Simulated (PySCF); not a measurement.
PySCF input for C₄H₇BFN, SMILES CCC1=NCB1F, HF/pcSseg-1. Geometry optimised at r2SCAN-D4/def2-SVP. The structure was generated by enumeration, and PubChem lists no compound with its InChIKey, so it may never have been made. Other conformers were not sampled.

```python
import numpy as np
from pyscf import gto, scf, dft
from pyscf.prop.nmr import rhf as nmr

mol = gto.M(
    atom='''
    C    -2.58298868   -0.50113296    0.01285337
    C    -1.46307940   -0.03162746    0.94653293
    C    -0.12342755   -0.15686682    0.31529960
    N     0.87966009   -0.84387351    0.79200701
    C     1.87210941   -0.71909632   -0.34924707
    B     0.89482425    0.47041750   -0.67990744
    F     1.12317504    1.73398059   -1.01493895
    H    -3.56647653   -0.36997392    0.48824370
    H    -2.46769183   -1.56674199   -0.23985555
    H    -2.58156720    0.07023286   -0.92881772
    H    -1.46502295   -0.60541047    1.88874706
    H    -1.62510004    1.03123715    1.20305210
    H     2.90440462   -0.52477917   -0.01575295
    H     1.84545405   -1.63302150   -0.95831094
    ''',
    basis='pcSseg-1',
    charge=0,
    spin=0,
    max_memory=1600,
    verbose=3,
)
mf = scf.RHF(mol)
mf.conv_tol = 1e-10
mf.max_cycle = 100
mf.kernel()
n = nmr.NMR(mf)
n.verbose = 2
n.max_cycle_cphf = 60
sigma = n.kernel()
print('atom   isotropic/ppm   span/ppm')
for i, s in enumerate(sigma):
    w = np.linalg.eigvalsh((s + s.T) / 2)
    print(f'{mol.atom_symbol(i):2s}{i + 1:3d} {w.mean():14.3f} {w[2] - w[0]:11.3f}')
```

Program output:

```
converged SCF energy = -334.071689705434
atom   isotropic/ppm   span/ppm
C   1        177.373      16.339
C   2        163.901      25.122
C   3        -38.937     286.500
N   4       -251.455    1104.394
C   5        132.484      81.641
B   6         85.038      51.889
F   7        321.884     255.135
H   8         30.278      11.386
H   9         30.746      10.445
H  10         30.383      10.246
H  11         28.958       9.698
H  12         29.179       8.358
H  13         28.037       6.159
H  14         27.910       6.288
```

The run converged.
